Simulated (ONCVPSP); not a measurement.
# Building the ONCV potential for Ra (PBEsol, scalar-relativistic).

* Element: Ra
* Generator: ONCVPSP 4.0.1
* Type: optimised norm-conserving Vanderbilt (ONCV)
* Functional: PBEsol
* Relativity: scalar-relativistic
* Frozen core: [Xe] 4f14 5d10
* Valence charge: 10
* Reference configuration: 6s2 6p6 7s1 (charge +1)
* Partial waves: 6s+7s: rc 2.30 bohr, ncon 4, nbas 8, qcut 4.3 1/bohr, 3 projectors, debl 2.3 Ha; 6p: rc 2.20 bohr, ncon 4, nbas 9, qcut 4.1 1/bohr, 3 projectors, debl 2 Ha; d scattering state at 0.35 Ha: rc 2.20 bohr, ncon 4, nbas 7, qcut 4.6 1/bohr, local
* Local potential: the d channel
* Core correction: Teter function fitted to the true core (icmod 2), fcfact 0.55

In the d channel the program set the typed energies aside and used 0.050 Ha.

Poles of the logarithmic derivatives, all-electron (AE) and pseudo (PS). s: poles at -1.0, 4.3 (AE) and -1.0, 4.3 (PS) Ha. p: poles at 0.4 (AE) and 0.4 (PS) Ha. d: poles at -2.7, 2.2 (AE) and 1.9 (PS) Ha. Test radii: s 2.34, p 2.23, d 2.23 bohr.

- Cutoffs needed: 8.5 Ha and 46 Ha (the cutoffs (Ha) at which the residual kinetic energy of the hardest occupied pseudo-wave falls to 1 and 0.1 mHa per electron)
- Ghost test: no bound ghost flagged; GHOST(+) flagged for s at 217.5 eV
- Largest excitation error: +8.7 meV (all-electron minus pseudo) for 6s2 6p6 6d1 7s0, out of 4 test configurations
- rms error of d²Exc/dni dnj: 5.23 mHa without and 0.46 mHa with the model core

Time and hardware: the ONCVPSP run behind this took 7 s of wall time on one thread (processor not recorded).
